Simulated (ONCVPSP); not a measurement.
## Hardness and transferability of assorted potentials

Generated with ld1.x 7.5 (TM, RRKJ, ultrasoft, PAW), atompaw 4.2 or ONCVPSP 4.0.1. The cutoff is in Ry: for ld1.x and atompaw files where the sum of valence levels is converged to 10 mRy in a Bessel basis, for ONCV files where the hardest occupied wave has 1 mHa per electron of residual kinetic energy. The error is the largest all-electron minus pseudo excitation energy over each file’s own four to seven test configurations (ionisations up to +4, promotions, holes and added fractions of an electron), all of which were solved. The labels leave out finer settings (local radius, basis sizes, second energies), which also bear on the numbers. Spin-polarised tests are not counted. The rows are a selection from randomly drawn settings: files with unsolved tests, undetermined cutoffs or missed reference levels are left out.

A true bound ghost makes a file unfit for plane-wave use even where its test errors are small: the radial tests pick states by their node count and pass the ghost by.

| element | potential | cutoff (Ry) | largest error (meV) | bound ghosts |
| --- | --- | --- | --- | --- |
| Sc | ONCV, LDA (Perdew-Zunger), scalar-relativistic, rc 3.25/3.20/2.20 (spd), local smoothed, core correction yes, reference 3d1 4s2, qcut 2.2/2.4/7.9, projectors 2/1/1 | 42 | -62 | none |
| Nb | ONCV, PBEsol, scalar-relativistic, rc 1.80/2.10/2.30 (spd), local smoothed, core correction no, reference 4s2 4p6 4d3 5s2, qcut 7.7/6.1/7.1, projectors 2/1/1 | 37 | +14 | s |
| Cd | ONCV, PBE, scalar-relativistic, rc 1.70/1.45/1.30 (spd), local smoothed, core correction yes, reference 4s2 4p6 4d10 5s1.5 5p0.5, qcut 9.1/10.4/7.3, projectors 2/2/1 | 139 | -7.4 | none |
| Ac | ONCV, PBE, fully relativistic, rc 2.15/2.75/1.45/2.60 (spdf), local smoothed, core correction no, reference 5d10 6s2 6p6 6d1 7s1, qcut 5/5.5/9.6/4.7, projectors 2/3/2/2 | 74 | -1.4 | s, f7/2, f5/2 |
| Pa | ONCV, PBEsol, fully relativistic, rc 2.50/1.75/3.85/1.95 (spdf), local smoothed, core correction yes, reference 5f2 6s2 6p6 6d1, qcut 4.5/4.6/4.3/10, projectors 2/2/1/2 | 74 | -8.3 | none |
| No | ONCV, PBE, scalar-relativistic, rc 1.65/1.60/1.75 (spd), local smoothed, core correction yes, reference 6s2 6p6, qcut 5.5/5.7/6.5, projectors 2/2/2 | 55 | +378 | s |

Question: Fill in the row for Ta: ONCV, PBEsol, scalar-relativistic, rc 1.75/1.40/1.40 (spd), local d, core correction yes, reference 5s2 5p6 5d3, qcut 6/5.2/6.2, projectors 2/3/0.

Answer: cutoff 96 Ry, largest error +45 meV, bound ghosts: none.

Question: Fill in the row for Hf: ONCV, LDA (Perdew-Zunger), scalar-relativistic, rc 2.20/1.75/2.40 (spd), local smoothed, core correction no, reference 5s2 5p6 5d3 6s1, qcut 6.9/6.2/5.2, projectors 2/2/2.

Answer: cutoff 25 Ry, largest error +3.2 meV, bound ghosts: none.

Timing: 8 timed runs behind this took 3.4 to 12 s of wall time each (median 5.6 s), on one thread (processor not recorded).
